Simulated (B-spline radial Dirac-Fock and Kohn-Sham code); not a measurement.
# Scattering functions of Cf²³⁺

System: Cf²³⁺ in the configuration [Xe] 4f14 5d7.

Model: relativistic Hartree-Fock (Dirac-Fock) wave functions, averaged over the configuration. Program: a radial B-spline solver. f₀ is the Fourier transform of the spherical electron density, S the Waller-Hartree incoherent function, and s = sin θ/λ. The electron scattering factor follows from the Mott-Bethe formula f_e = 0.023934 Å⁻¹·(Z − f₀)/s².

```
s (Å⁻¹)      f₀       S  f_e (Å)
      0  75.000   0.000        –
   0.08  74.473   0.433   87.985
    0.1  74.179   0.671   57.013
   0.11  74.009   0.808   47.454
   0.13  73.623   1.117   34.523
   0.16  72.934   1.661   23.434
   0.19  72.120   2.293   17.158
   0.22  71.190   2.999   13.258
   0.26  69.787   4.035    9.989
    0.3  68.221   5.153    7.919
   0.35  66.079   6.625    6.237
   0.42  62.833   8.749    4.771
   0.49  59.432  10.875    3.845
   0.57  55.524  13.255    3.129
   0.67  50.830  16.129    2.515
   0.79  45.722  19.436    2.005
   0.93  40.631  23.074    1.588
   1.09  35.864  26.851    1.252
   1.28  31.277  30.719    0.975
   1.51  26.729  34.627    0.748
   1.77  22.538  38.404    0.576
   2.08  18.750  42.402    0.438
   2.45  15.760  46.663    0.328
```

f₀ starts at the number of electrons, 75, and has fallen to half at s ≈ 1.04 Å⁻¹. The sum of ⟨r²⟩ over the electrons is 11.26 bohr². For an ion f_e diverges as s goes to zero, because of the net charge.

Values without a named source are computed, but for edge energies of neutral atoms, which are taken from tables.
